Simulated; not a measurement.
**Nudged elastic band run: FGeH5O2**

input.yaml

```yaml
crystal:
  periodic: [false, false, false]
  atoms:
    - { symbol: Ge, position_ang: [-0.127556, -0.129047, -0.072076] }
    - { symbol: F, position_ang: [-0.256167, -0.299453, 1.666502] }
    - { symbol: O, position_ang: [1.606887, -0.14701, -0.46785] }
    - { symbol: H, position_ang: [1.943074, -1.039847, -0.603529] }
    - { symbol: H, position_ang: [-0.795088, 1.152692, -0.54095] }
    - { symbol: H, position_ang: [-0.738426, -1.439604, -0.602783] }
    - { symbol: O, position_ang: [1.232467, 1.983962, 1.193568] }
    - { symbol: H, position_ang: [1.923098, 1.455843, 0.767517] }
    - { symbol: H, position_ang: [1.012011, 1.462662, 1.976401] }
basis:
  gaussian: { orbitals: def2-SVP }
hamiltonian:
  xc: pbe0
  dispersion: d4
neb:
  order_check: false
  images: 9
  f_tol: 0.03
  max_iterations: 60
  final_atoms:
    - { symbol: Ge, position_ang: [0.40367989, 0.06132812, -0.17496866] }
    - { symbol: F, position_ang: [-0.85686741, 0.90959118, 2.37818111] }
    - { symbol: O, position_ang: [1.53905978, -0.19789149, -1.51034948] }
    - { symbol: H, position_ang: [2.16142049, -0.915154, -1.3486719] }
    - { symbol: H, position_ang: [-0.60299613, 1.06723369, -0.72600544] }
    - { symbol: H, position_ang: [-0.1218996, -1.25099304, 0.40504026] }
    - { symbol: O, position_ang: [1.35174275, 0.78412013, 1.18831765] }
    - { symbol: H, position_ang: [1.85941912, 1.55909767, 0.92161913] }
    - { symbol: H, position_ang: [0.06674111, 0.98286575, 2.18363732] }
  initial_path:
    images:
      - { positions_ang: [[-0.127556, -0.129047, -0.072076], [-0.256167, -0.299453, 1.666502], [1.606887, -0.14701, -0.46785], [1.943074, -1.039847, -0.603529], [-0.795088, 1.152692, -0.54095], [-0.738426, -1.439604, -0.602783], [1.232467, 1.983962, 1.193568], [1.923098, 1.455843, 0.767517], [1.012011, 1.462662, 1.976401]] }
      - { positions_ang: [[-0.10168252, -0.10518125, -0.05650062], [-0.2055284, -0.23274719, 1.74026616], [1.61996752, -0.12113835, -0.49020559], [1.9527877, -1.02610509, -0.6178287], [-0.78217578, 1.1704645, -0.54060965], [-0.73542214, -1.40917248, -0.57915821], [1.20222503, 1.91602665, 1.07995615], [1.91001953, 1.43366497, 0.85359992], [0.94010906, 1.37438624, 1.92728054]] }
      - { positions_ang: [[-0.07580903, -0.0813155, -0.04092524], [-0.15488979, -0.16604138, 1.81403032], [1.63304803, -0.09526671, -0.51256117], [1.9625014, -1.01236317, -0.6321284], [-0.76926357, 1.18823699, -0.54026929], [-0.73241827, -1.37874096, -0.55553343], [1.17198305, 1.84809131, 0.9663443], [1.89694105, 1.41148695, 0.93968283], [0.86820713, 1.28611048, 1.87816008]] }
      - { positions_ang: [[-0.04993555, -0.05744975, -0.02534986], [-0.10425119, -0.09933557, 1.88779448], [1.64612855, -0.06939506, -0.53491676], [1.9722151, -0.99862126, -0.64642811], [-0.75635135, 1.20600949, -0.53992894], [-0.72941441, -1.34830944, -0.53190864], [1.14174108, 1.78015596, 0.85273245], [1.88386258, 1.38930892, 1.02576575], [0.79630519, 1.19783471, 1.82903962]] }
      - { positions_ang: [[-0.02406206, -0.03358401, -0.00977448], [-0.05361258, -0.03262976, 1.96155865], [1.65920907, -0.04352342, -0.55727235], [1.9819288, -0.98487934, -0.66072781], [-0.74343914, 1.22378199, -0.53958858], [-0.72641054, -1.31787792, -0.50828385], [1.1114991, 1.71222061, 0.7391206], [1.8707841, 1.36713089, 1.11184866], [0.72440325, 1.10955895, 1.77991916]] }
      - { positions_ang: [[0.00181142, -0.00971826, 0.0058009], [-0.00297398, 0.03407605, 2.03532281], [1.67228959, -0.01765177, -0.57962794], [1.9916425, -0.97113743, -0.67502751], [-0.73052692, 1.24155449, -0.53924823], [-0.72340668, -1.2874464, -0.48465906], [1.08125713, 1.64428526, 0.62550875], [1.85770563, 1.34495287, 1.19793158], [0.65250132, 1.02128319, 1.7307987]] }
      - { positions_ang: [[0.08218511, 0.00449102, -0.03035301], [-0.17375266, 0.20917907, 2.10389447], [1.64564362, -0.05369971, -0.76577224], [2.0255981, -0.95994074, -0.80975639], [-0.70502076, 1.20669033, -0.57659967], [-0.60310526, -1.28015573, -0.3067192], [1.13535425, 1.47225224, 0.73807053], [1.85804832, 1.38778183, 1.14266909], [0.53534928, 1.0135997, 1.82136643]] }
      - { positions_ang: [[0.16255881, 0.01870029, -0.06650692], [-0.34453135, 0.3842821, 2.17246613], [1.61899766, -0.08974766, -0.95191655], [2.0595537, -0.94874406, -0.94448527], [-0.67951461, 1.17182617, -0.61395111], [-0.48280385, -1.27286506, -0.12877934], [1.18945138, 1.30021921, 0.85063231], [1.85839102, 1.43061079, 1.0874066], [0.41819723, 1.00591621, 1.91193415]] }
      - { positions_ang: [[0.2429325, 0.03290957, -0.10266083], [-0.51531004, 0.55938512, 2.24103779], [1.5923517, -0.1257956, -1.13806086], [2.0935093, -0.93754737, -1.07921414], [-0.65400845, 1.13696201, -0.65130255], [-0.36250243, -1.26557439, 0.04916053], [1.2435485, 1.12818619, 0.96319409], [1.85873372, 1.47343975, 1.03214411], [0.30104519, 0.99823273, 2.00250187]] }
      - { positions_ang: [[0.3233062, 0.04711884, -0.13881475], [-0.68608872, 0.73448815, 2.30960945], [1.56570574, -0.16184355, -1.32420517], [2.1274649, -0.92635069, -1.21394302], [-0.62850229, 1.10209785, -0.688654], [-0.24220101, -1.25828372, 0.22710039], [1.29764563, 0.95615316, 1.07575587], [1.85907642, 1.51626871, 0.97688162], [0.18389315, 0.99054924, 2.0930696]] }
      - { positions_ang: [[0.40367989, 0.06132812, -0.17496866], [-0.85686741, 0.90959118, 2.37818111], [1.53905978, -0.19789149, -1.51034948], [2.16142049, -0.915154, -1.3486719], [-0.60299613, 1.06723369, -0.72600544], [-0.1218996, -1.25099304, 0.40504026], [1.35174275, 0.78412013, 1.18831765], [1.85941912, 1.55909767, 0.92161913], [0.06674111, 0.98286575, 2.18363732]] }
```

Command:

```bash
$ dft run input.yaml --threads 2 --pin off --max-ram 3072MiB --backend cpu --events-out ev --progress --plain --runs-dir out
```

Output, in part (warnings, iteration lines, the closing report on the highest movable image, with atoms numbered from 0):

```
NEB end point (image 0): max|allowed force component| = 1.753e-2 eV/Å (the criterion of neb.relax_end_points is 1.000e-2)
NEB end point (image 10): max|allowed force component| = 2.646e-2 eV/Å (the criterion of neb.relax_end_points is 1.000e-2)
NEB iter   1: max|band force component| = 3.189e1 eV/Å  barrier→ = 4.8514 eV  barrier← = 4.6077 eV  Δτ_max = 0.2000 Å  (278 SCF iters)
NEB iter   2: max|band force component| = 3.779e0 eV/Å  barrier→ = 1.5658 eV  barrier← = 1.3220 eV  Δτ_max = 0.1989 Å  (286 SCF iters)
NEB iter   3: max|band force component| = 2.435e0 eV/Å  barrier→ = 1.0711 eV  barrier← = 0.8273 eV  Δτ_max = 0.2000 Å  (276 SCF iters)
NEB iter   4: max|band force component| = 1.007e0 eV/Å  barrier→ = 0.9298 eV  barrier← = 0.6860 eV  Δτ_max = 0.1941 Å  (253 SCF iters)
NEB iter   5: max|band force component| = 9.923e-1 eV/Å  barrier→ = 0.9051 eV  barrier← = 0.6613 eV  Δτ_max = 0.1949 Å  (256 SCF iters)
NEB iter   6: max|band force component| = 6.827e-1 eV/Å  barrier→ = 0.8719 eV  barrier← = 0.6282 eV  Δτ_max = 0.0830 Å  (248 SCF iters)
NEB iter   7: max|band force component| = 4.021e-1 eV/Å  barrier→ = 0.8491 eV  barrier← = 0.6054 eV  CI = image 5  Δτ_max = 0.0971 Å  (259 SCF iters)
NEB iter   8: max|band force component| = 3.229e-1 eV/Å  barrier→ = 0.8622 eV  barrier← = 0.6185 eV  CI = image 5  Δτ_max = 0.0380 Å  (256 SCF iters)
NEB iter   9: max|band force component| = 2.409e-1 eV/Å  barrier→ = 0.8625 eV  barrier← = 0.6187 eV  CI = image 5  Δτ_max = 0.0479 Å  (261 SCF iters)
NEB iter  10: max|band force component| = 1.655e-1 eV/Å  barrier→ = 0.8620 eV  barrier← = 0.6182 eV  CI = image 5  Δτ_max = 0.0553 Å  (263 SCF iters)
NEB iter  11: max|band force component| = 7.231e-2 eV/Å  barrier→ = 0.8619 eV  barrier← = 0.6181 eV  CI = image 5  Δτ_max = 0.0948 Å  (234 SCF iters)
NEB iter  12: max|band force component| = 1.402e-1 eV/Å  barrier→ = 0.8619 eV  barrier← = 0.6181 eV  CI = image 5  Δτ_max = 0.0264 Å  (224 SCF iters)
NEB iter  13: max|band force component| = 1.436e-1 eV/Å  barrier→ = 0.8619 eV  barrier← = 0.6181 eV  CI = image 5  Δτ_max = 0.0132 Å  (206 SCF iters)
NEB iter  14: max|band force component| = 2.558e-2 eV/Å  barrier→ = 0.8618 eV  barrier← = 0.6181 eV  CI = image 5  Δτ_max = 0.0000 Å  (444 SCF iters)
Total energy: -63384.79554726 eV, -2329.3482726042 hartree
Atom 0 at     0.198833     0.142444    -0.011958 Å, force     0.001209    -0.000863    -0.000641 eV/Å
Atom 1 at    -0.691088     0.473381     1.823804 Å, force    -0.001270     0.000079     0.002356 eV/Å
Atom 2 at     1.686607    -0.009665    -1.019341 Å, force    -0.001159    -0.001653    -0.000306 eV/Å
Atom 3 at     1.836052    -0.921739    -1.287386 Å, force     0.001413     0.000811     0.000018 eV/Å
Atom 4 at    -0.787449     1.035573    -0.752901 Å, force     0.000085     0.000656    -0.000069 eV/Å
Atom 5 at    -0.100819    -1.336966     0.283601 Å, force     0.000242     0.000528    -0.000606 eV/Å
Atom 6 at     1.181438     1.386165     1.129751 Å, force    -0.001333     0.002511    -0.001766 eV/Å
Atom 7 at     2.095196     1.124099     1.298566 Å, force    -0.001156    -0.001754     0.000873 eV/Å
Atom 8 at     0.381529     1.106905     1.852665 Å, force     0.001968    -0.000314     0.000140 eV/Å
Dipole moment:     0.377696    -0.280238    -0.018562 e Å
```

The forces met the threshold. Beside the main top the profile has a ripple of under 15 meV (maxima at images 5, 8), which may be a very shallow well or noise. A vibrational analysis at the climbing image gives one clearly imaginary mode, 492i cm⁻¹: a first-order saddle point. The orbitals stay closed-shell, which can raise the energy where a bond breaks towards radicals; this wasn't checked here.

Final band (atoms are numbered from 1 in the order of the input):

```tsv
image	path coordinate (Å)	energy (kcal/mol)	Ge1–F2 (Å)	O7–H9 (Å)	Ge1–O7 (Å)
0	0.00	0.0	1.75	0.97	2.81
1	0.45	0.9	1.76	0.97	2.65
2	0.91	4.2	1.78	0.97	2.47
3	1.36	9.4	1.81	0.97	2.28
4	1.82	14.9	1.88	0.99	2.11
5	2.27	19.9	2.07	1.11	1.95
6	2.83	10.4	2.47	1.46	1.83
7	3.39	7.0	2.93	1.63	1.80
8	3.95	7.3	3.00	1.63	1.80
9	4.51	6.3	2.96	1.63	1.81
10	5.07	5.6	2.97	1.64	1.81
```

Run time: 5 min on 2 threads of Arm Neoverse V1, on a shared host, peak memory 0.25 GiB.
